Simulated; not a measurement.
All-electron atom: the curium ion Cm2+ in [Rn] 5f8. All-electron calculation, scalar-relativistic Kohn-Sham, SCAN, spin-polarised, spherical densities, finite nucleus; open shells are filled with parallel spins first (spin-orbit coupling, left out, can overturn this in heavy ions); meta-GGA in the generalised Kohn-Sham scheme; Fermi nuclear charge, rms radius 5.8153 fm. Program: a radial shooting solver on a logarithmic mesh with Libxc functionals.

Normalised radial functions P(r) = r R(r), r in bohr:

r,6s down,6p down,5f down
0.001094,0.0794,0.0029,0.0000
0.001471,0.0937,0.0046,0.0000
0.001961,0.1080,0.0072,0.0000
0.002637,0.1219,0.0114,0.0000
0.003545,0.1325,0.0180,0.0000
0.004729,0.1361,0.0276,0.0000
0.006358,0.1280,0.0422,0.0000
0.008548,0.1016,0.0630,0.0001
0.01149,0.0515,0.0904,0.0003
0.01533,-0.0208,0.1217,0.0007
0.02061,-0.1093,0.1518,0.0021
0.02771,-0.1836,0.1649,0.0056
0.03725,-0.1959,0.1379,0.0145
0.04968,-0.1047,0.0536,0.0345
0.0668,0.0877,-0.0853,0.0776
0.08981,0.2629,-0.2084,0.1571
0.1207,0.2270,-0.1950,0.2780
0.161,-0.0739,0.0099,0.4096
0.2165,-0.3756,0.2693,0.4797
0.2911,-0.2324,0.2638,0.3728
0.3883,0.2980,-0.0965,0.0463
0.522,0.5626,-0.4500,-0.4256
0.7018,0.0602,-0.2919,-0.8134
0.9436,-0.7301,0.3187,-0.9387
1.258,-1.0286,0.8079,-0.8222
1.692,-0.7685,0.8701,-0.5900
2.275,-0.3511,0.5787,-0.3649
3.058,-0.0934,0.2498,-0.1908
4.079,-0.0136,0.0681,-0.0832
5.484,-0.0008,0.0097,-0.0262

6s down: eigenvalue -65.643 eV, 5 radial nodes at r = 0.0142, 0.0590, 0.152, 0.333, 0.718 bohr, <r> = 1.38 bohr, 90 % of the charge inside 1.96 bohr. 6p down: eigenvalue -36.608 eV, 4 radial nodes at r = 0.0562, 0.159, 0.365, 0.820 bohr, <r> = 1.71 bohr, 90 % of the charge inside 2.48 bohr. 5f down: eigenvalue -14.247 eV, 1 radial node at r = 0.400 bohr, <r> = 1.30 bohr, 90 % of the charge inside 2.15 bohr.

The calculation behind this took 0.35 s of wall time on one thread (processor not recorded).
